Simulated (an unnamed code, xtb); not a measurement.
One start relaxed at several levels (xtb for GFN2-xTB, else the unnamed code in def2-TZVP; the unnamed code runs restricted): CH7FSi2 (intended: SMILES FC[SiH2][SiH3]), bond C2-Si3 stretched by 0.9 A.

```xyz
11

F      1.9857    -1.5789     1.0851
C      0.9405    -0.9565     1.7402
Si    -1.0159    -0.2630    -0.0891
Si    -0.1663     1.1624    -1.5837
H      1.3129    -0.0427     2.2471
H      0.5120    -1.6489     2.4934
H     -2.1369     0.3780     0.6136
H     -1.4933    -1.4707    -0.7787
H      0.9564     0.5210    -2.2839
H      0.3120     2.3670    -0.8896
H     -1.2070     1.5322    -2.5543
```
Charge 0, spin multiplicity 1.

Bonds are judged by distance (1.2 times the sum of covalent radii, 1.32 for bridging hydrogen, 1.5 where pieces are held stiffly; atoms across a flat four-ring of two O, N, S or halogen bridges, and doubly bridged s-block atoms, are not joined).

```
level         first stationary point  lowering from it (kcal/mol)  final structure  point group  C–F bonds (Å)  C–Si bonds (Å)  Si–Si bonds (Å)  lowest mode (cm⁻¹)  rough cost (core-s, shared machine)
------------  ----------------------  ---------------------------  ---------------  -----------  -------------  --------------  ---------------  ------------------  -----------------------------------
GFN2-xTB                     minimum                          0.0       same bonds           C1          1.384           1.923            2.314                  24                                    -
PBE                          minimum                          0.0       same bonds           C1          1.411           1.914            2.350                  58                                  200
B3LYP (VWN5)                 minimum                          0.0       same bonds           C1          1.407           1.908            2.352                  60                                  400
```

GFN2-xTB: Another start of this set ends 51.9 kcal/mol lower at this level (F[SiH2]C[SiH3]; C1).
PBE: Another start of this set ends 53.0 kcal/mol lower at this level (F[SiH2]C[SiH3]; C1).
B3LYP (VWN5): Another start of this set ends 57.4 kcal/mol lower at this level (F[SiH2]C[SiH3]; C1).
